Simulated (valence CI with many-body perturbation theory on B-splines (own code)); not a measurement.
E1 transitions of Es⁸⁵⁺

Computed by configuration interaction combined with many-body perturbation theory (CI+MBPT): four valence electrons over a frozen Dirac-Fock core [Ne], radial functions for each j: 11 s, 11 p, 9 d, 7 f, 5 g, 2 h, 1 i, with the one-electron correlation potential Σ1, the two-electron term Σ2, the three-electron term Σ3, Breit, model QED; selected CI, second order for the rest (own B-spline code, finite nucleus).

No measured spectrum was set against this ion. As an estimate, large intervals hold to a few tenths of a per cent, small ones and those within an open d or f shell to about a per cent.

Lines 201 to 250 of 275 in falling wavelength, among levels below 303.37 Ry, chosen from the strongest by gf and those to the six lowest levels. Wavelengths and rates use the calculated energies. Electric multipoles are in the length gauge, E1 and E2 with the static RPA response of the core. Weak lines are less certain than strong ones. Lines between different terms over intervals too small for the method are left out, as are lines whose strength nearly cancels. The highest levels of a list are the least certain.

Levels are named by their leading jj configuration (3d3/2^4 stands for four electrons in 3d with j = 3/2), which in mixed levels can hold well under half, so a name can repeat and another be missing. Letters in brackets count levels of one name in rising energy.

| λ vac (nm) | Upper | Lower | A (s⁻¹) | S (a.u.) |
| --- | --- | --- | --- | --- |
| 0.6524 | (3s^2 3p3/2 3d3/2) J=1 | (3s^2 3p1/2 3p3/2) J=1 | 6.69e+13 | 2.75e-02 |
| 0.6515 | (3s^2 3p3/2 3d3/2) J=2 | (3s^2 3p1/2 3p3/2) J=1 | 2.15e+13 | 1.47e-02 |
| 0.6512 | (3s^2 3p1/2 3d3/2) J=1 | (3s^2 3p1/2^2) J=0 | 7.83e+13 | 3.20e-02 |
| 0.6508 | (3s^2 3d3/2 3d5/2) J=1 | (3s^2 3p1/2 3d5/2) J=2 | 6.42e+13 | 2.62e-02 |
| 0.6508 | (3s 3p1/2 3d3/2^2) J=1 [b] | (3s 3p1/2^2 3d3/2) J=1 | 4.70e+13 | 1.92e-02 |
| 0.6491 | (3s 3p1/2 3d3/2^2) J=2 [b] | (3s 3p1/2^2 3d3/2) J=1 | 1.38e+13 | 9.32e-03 |
| 0.6460 | (3s 3p1/2 3p3/2 3d3/2) J=2 [d] | (3s 3p1/2^2 3p3/2) J=2 | 1.78e+13 | 1.18e-02 |
| 0.6438 | (3s 3p1/2 3p3/2 3d3/2) J=1 [d] | (3s 3p1/2^2 3p3/2) J=2 | 4.88e+11 | 1.93e-04 |
| 0.6402 | (3s^2 3d3/2^2) J=2 | (3s^2 3p1/2 3d3/2) J=2 | 3.07e+13 | 1.99e-02 |
| 0.6375 | (3s^2 3d3/2^2) J=2 | (3s 3p1/2^2 3p3/2) J=1 | 7.01e+09 | 4.48e-06 |
| 0.6273 | (3s^2 3d3/2^2) J=2 | (3s 3p1/2^2 3p3/2) J=2 | 8.86e+11 | 5.40e-04 |
| 0.6259 | (3s^2 3d3/2^2) J=0 [b] | (3s 3p1/2^2 3p3/2) J=1 | 7.11e+11 | 8.60e-05 |
| 0.5901 | (3s 3p1/2 3p3/2 3d5/2) J=2 [a] | (3s^2 3p1/2 3d3/2) J=2 | 8.35e+09 | 4.23e-06 |
| 0.5878 | (3s 3p1/2 3p3/2 3d5/2) J=2 [a] | (3s 3p1/2^2 3p3/2) J=1 | 6.48e+10 | 3.25e-05 |
| 0.5865 | (3s 3p1/2 3p3/2 3d5/2) J=3 [a] | (3s^2 3p1/2 3d3/2) J=2 | 3.36e+09 | 2.34e-06 |
| 0.5823 | (3s 3p1/2 3p3/2 3d5/2) J=3 [b] | (3s^2 3p1/2 3d3/2) J=2 | 1.65e+09 | 1.13e-06 |
| 0.5812 | (3s 3p1/2 3p3/2 3d5/2) J=1 [a] | (3s^2 3p1/2 3d3/2) J=2 | 8.40e+10 | 2.44e-05 |
| 0.5791 | (3s 3p1/2 3p3/2 3d5/2) J=2 [a] | (3s 3p1/2^2 3p3/2) J=2 | 3.36e+11 | 1.61e-04 |
| 0.5790 | (3s 3p1/2 3p3/2 3d5/2) J=2 [b] | (3s^2 3p1/2 3d3/2) J=2 | 3.90e+11 | 1.87e-04 |
| 0.5790 | (3s 3p1/2 3p3/2 3d5/2) J=1 [a] | (3s 3p1/2^2 3p3/2) J=1 | 4.34e+11 | 1.25e-04 |
| 0.5769 | (3s 3p1/2 3p3/2 3d5/2) J=3 [c] | (3s^2 3p1/2 3d3/2) J=2 | 1.95e+10 | 1.29e-05 |
| 0.5768 | (3s 3p1/2 3p3/2 3d5/2) J=2 [b] | (3s 3p1/2^2 3p3/2) J=1 | 2.30e+11 | 1.09e-04 |
| 0.5756 | (3s 3p1/2 3p3/2 3d5/2) J=3 [a] | (3s 3p1/2^2 3p3/2) J=2 | 1.59e+11 | 1.05e-04 |
| 0.5749 | (3s 3p1/2 3p3/2 3d5/2) J=1 [b] | (3s^2 3p1/2 3d3/2) J=2 | 1.23e+09 | 3.47e-07 |
| 0.5732 | (3s^2 3p3/2 3d5/2) J=2 | (3s^2 3p1/2 3p3/2) J=2 | 1.53e+11 | 7.11e-05 |
| 0.5728 | (3s 3p1/2 3p3/2 3d5/2) J=1 [b] | (3s 3p1/2^2 3p3/2) J=1 | 9.42e+10 | 2.62e-05 |
| 0.5716 | (3s 3p1/2 3p3/2 3d5/2) J=3 [b] | (3s 3p1/2^2 3p3/2) J=2 | 6.93e+09 | 4.47e-06 |
| 0.5705 | (3s 3p1/2 3p3/2 3d5/2) J=1 [a] | (3s 3p1/2^2 3p3/2) J=2 | 8.88e+09 | 2.44e-06 |
| 0.5703 | (3s 3p1/2 3p3/2 3d5/2) J=2 [c] | (3s^2 3p1/2 3d3/2) J=2 | 1.38e+10 | 6.30e-06 |
| 0.5701 | (3s^2 3p3/2 3d5/2) J=2 | (3s^2 3p1/2 3p3/2) J=1 | 3.10e+09 | 1.42e-06 |
| 0.5699 | (3s 3p1/2 3p3/2 3d5/2) J=1 [c] | (3s^2 3p1/2 3d3/2) J=2 | 1.91e+10 | 5.22e-06 |
| 0.5684 | (3s 3p1/2 3p3/2 3d5/2) J=2 [b] | (3s 3p1/2^2 3p3/2) J=2 | 3.85e+11 | 1.74e-04 |
| 0.5682 | (3s 3p1/2 3p3/2 3d5/2) J=2 [c] | (3s 3p1/2^2 3p3/2) J=1 | 1.39e+11 | 6.28e-05 |
| 0.5678 | (3s 3p1/2 3p3/2 3d5/2) J=1 [c] | (3s 3p1/2^2 3p3/2) J=1 | 3.03e+10 | 8.20e-06 |
| 0.5669 | (3s 3p1/2 3p3/2 3d5/2) J=0 | (3s 3p1/2^2 3p3/2) J=1 | 1.56e+12 | 1.40e-04 |
| 0.5664 | (3s 3p1/2 3p3/2 3d5/2) J=3 [c] | (3s 3p1/2^2 3p3/2) J=2 | 5.34e+11 | 3.35e-04 |
| 0.5661 | (3s^2 3p3/2 3d5/2) J=3 | (3s^2 3p1/2 3p3/2) J=2 | 2.96e+09 | 1.85e-06 |
| 0.5657 | (3s 3p1/2 3p3/2 3d5/2) J=2 [d] | (3s^2 3p1/2 3d3/2) J=2 | 6.35e+09 | 2.84e-06 |
| 0.5645 | (3s 3p1/2 3p3/2 3d5/2) J=1 [b] | (3s 3p1/2^2 3p3/2) J=2 | 2.38e+11 | 6.33e-05 |
| 0.5636 | (3s 3p1/2 3p3/2 3d5/2) J=2 [d] | (3s 3p1/2^2 3p3/2) J=1 | 1.26e+11 | 5.57e-05 |
| 0.5618 | (3s^2 3p3/2 3d5/2) J=1 | (3s^2 3p1/2 3p3/2) J=2 | 2.30e+11 | 6.03e-05 |
| 0.5601 | (3s 3p1/2 3p3/2 3d5/2) J=2 [c] | (3s 3p1/2^2 3p3/2) J=2 | 4.89e+10 | 2.12e-05 |
| 0.5597 | (3s 3p1/2 3p3/2 3d5/2) J=3 [d] | (3s 3p1/2^2 3p3/2) J=2 | 3.28e+09 | 1.99e-06 |
| 0.5596 | (3s 3p1/2 3p3/2 3d5/2) J=1 [c] | (3s 3p1/2^2 3p3/2) J=2 | 1.44e+10 | 3.73e-06 |
| 0.5587 | (3s^2 3p3/2 3d5/2) J=1 | (3s^2 3p1/2 3p3/2) J=1 | 1.35e+10 | 3.49e-06 |
| 0.5570 | (3s^2 3d3/2 3d5/2) J=3 | (3s^2 3p1/2 3d3/2) J=2 | 4.58e+06 | 2.74e-09 |
| 0.5556 | (3s 3p1/2 3p3/2 3d5/2) J=2 [d] | (3s 3p1/2^2 3p3/2) J=2 | 2.24e+11 | 9.50e-05 |
| 0.5538 | (3s^2 3d3/2 3d5/2) J=2 | (3s^2 3p1/2 3d3/2) J=2 | 3.87e+10 | 1.62e-05 |
| 0.5522 | (3s^2 3d3/2 3d5/2) J=1 | (3s^2 3p1/2 3d3/2) J=2 | 6.62e+09 | 1.65e-06 |
| 0.5518 | (3s^2 3d3/2 3d5/2) J=2 | (3s 3p1/2^2 3p3/2) J=1 | 1.94e+10 | 8.04e-06 |

The run behind this took 3.5 min of wall time on one thread of Arm Neoverse V1. The host was shared, so the time is rough.
